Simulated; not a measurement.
`[AlH2][CH2][GaH2]` + `OC[SiH2][SeH]` → `[AlH2][CH2][SiH2][SeH]` + `O[CH2][GaH2]`  (redistribution)

Isolated molecules relaxed with PBE0-D4/def2-TZVP; ΔE leaves out vibrations. CCSD(T)/CBS is the MP2 limit (def2-TZVPP, def2-QZVPP) plus CCSD(T) − MP2 in def2-TZVPP, frozen cores. DFT in def2-TZVPP. B3LYP here is the variant with VWN-RPA as its local correlation; programs differ in this. HSE06 is defined as in plane-wave codes. For Ga, Se outer-core shells are correlated without core-valence functions, which leaves a few kJ/mol of doubt a bond. Scalar relativity is left out up to krypton. Each species was taken in one conformer, which may not be the lowest. Close contacts that the SMILES don't draw, and that count in the energies: Se···Al 2.70 Å in `[AlH2][CH2][SiH2][SeH]`.

```tsv
level	ΔE (kcal/mol)	difference from CCSD(T)/CBS
r2SCAN-D4	-5.9	-0.9
B97M-V	-4.6	0.4
B3LYP-D4	-4.3	0.7
r2SCANh-D4	-6.0	-1.0
HSE06-D4	-6.5	-1.5
CAM-B3LYP-D4	-3.8	1.2
revPBE	-4.6	0.4
r2SCAN	-5.8	-0.8
B3LYP	-2.6	2.4
r2SCAN0	-5.8	-0.8
BHLYP	-2.6	2.4
HF/def2-SVP	-1.2	3.8
CCSD(T)/def2-SVP	-4.6	0.4
MP2/def2-TZVPP	-5.4	-0.4
HF/def2-QZVPP	-0.3	4.7
HF/CBS(def2)	-0.3	4.7
CCSD(T)/CBS	-5.0	0
```

Largest T1 diagnostic among the species: 0.012.

The D4 term adds −1.6 kcal/mol with B3LYP and −0.8 kcal/mol with PBE0; it sums over pairs of atoms, weighted by their polarisabilities, and B3LYP, whose exchange is more repulsive, gets the larger term. Leaving LDA and LC-ωPBE aside and taking each functional with its dispersion term where it has one, the values, not all of them listed here, spread over 3.3 kcal/mol, from revPBE-D4 to B2PLYP. LDA lies −2.0 kcal/mol from PBE without D4. In def2-TZVPP, CCSD(T) changes the Hartree–Fock value by −4.5 kcal/mol (the triples alone add −0.6 kcal/mol) and MP2 changes it by −4.9 kcal/mol.

CCSD(T)/CBS has its own doubt, a few kJ/mol and more with outer-core shells, so smaller differences from it don't rank the levels.

Wall-clock times of runs on species here (8 to 11 atoms): revPBE-D4/def2-TZVPP single point (4 runs), 1.2 to 2.5 s each; CAM-B3LYP-D4/def2-TZVPP single point (4 runs), 2.2 to 4.7 s each; r2SCANh-D4/def2-TZVPP single point (4 runs), 2.7 to 7 s each; CCSD(T)/def2-SVP single point (4 runs), 2.1 to 9.5 s each; MP2/def2-QZVPP single point (4 runs), 13 to 22 s each; PBE0-D4/def2-TZVP vibrational analysis (4 runs), 64 s to 4.2 min each. They ran on 2 to 4 threads of various AMD EPYC, Arm Neoverse and Intel Xeon processors (where recorded). Some hosts were shared, and the program was a development build.
